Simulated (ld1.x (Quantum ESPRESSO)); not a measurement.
## What one change does to a pseudopotential (polonium (Po), TM)

```
Element                 : Po (Z = 84)
Generator               : ld1.x (Quantum ESPRESSO) 7.5
Type                    : norm-conserving Troullier–Martins (Kleinman–Bylander form)
Functional              : PBE
Relativity              : non-relativistic
Frozen core             : [Xe] 4f14 5d10
Valence charge          : 6
Reference configuration : 6s2 6p4
Partial waves           : 6p (bound): rc 2.00 bohr; 6s (bound): rc 1.90 bohr
Local potential         : the s channel
Core correction         : none
```

All-electron outer shells of the reference configuration (PBE, non-relativistic, ld1.x):

```
shell  level (eV)  outermost node (bohr)  outermost maximum (bohr)
   5p      -99.47                   0.49                      0.88
   5d      -37.65                   0.50                      0.99
   6s      -13.19                   1.07                      2.03
   6p       -5.77                   1.15                      2.38
```

Change: scalar-relativistic.

Cutoffs: the cutoffs (Ry, on a coarse ladder) from which the occupation-weighted sum of valence levels, in a spherical-Bessel basis at the reference potential, stays within 10 and 1 mRy of its value at 400 Ry; they do not see the model core or the augmentation charge, which bear on the density cutoff. Errors are all-electron minus pseudo energies relative to the spin-unpolarised reference configuration.

Question: How do hardness, ghosts and transferability respond?

Answer: The potential gets harder (25 Ry and 50 Ry → 30 Ry and 55 Ry); of the 7 tests that both files solve, the error grows in 5 and shrinks in 1 by more than 15 % and 0.3 meV (median size 16.1 → 8.6 meV); neither file shows a bound ghost.

| quantity | base | changed |
| --- | --- | --- |
| cutoff, loose | 25 Ry | 30 Ry |
| cutoff, tight | 50 Ry | 55 Ry |
| loose cutoff by channel (10 mRy a level) | p 10 Ry, s 18 Ry | p 10 Ry, s 25 Ry |
| bound ghosts | none | none |
| error for 6s2 6p3, meV [ΔE 9.30 → 9.21 eV] | -2.7 | -5.5 |
| error for 6s2 6p2, meV [ΔE 26.21 → 26.20 eV] | -16 | -22 |
| error for 6s2 6p1, meV [ΔE 51.41 → 51.71 eV] | -41 | -42 |
| error for 6s1 6p5, meV [ΔE 7.49 → 11.46 eV] | +5.1 | +8.6 |
| error for 6s2 6p0, meV [ΔE 85.41 → 86.31 eV] | -33 | +1.9 |
| error for 6s0 6p6, meV [ΔE 15.12 → 23.23 eV] | +23 | +52 |
| error for 6s2 6p4.3, meV [ΔE -1.43 → -1.38 eV] | -0.1 | +0.7 |
| s: phases at 2.20 bohr within 0.05 rad from the reference energy up to (Ry; the scan ends near 5) | 3.2 | 3.7 |
| p: phases at 2.20 bohr within 0.05 rad from the reference energy up to (Ry; the scan ends near 5) | to the end of the scan | 4.3 |

Cost: of two timed runs behind this, the shorter took 0.95 s of wall time and the longer 1.2 s, on one thread (processor not recorded).
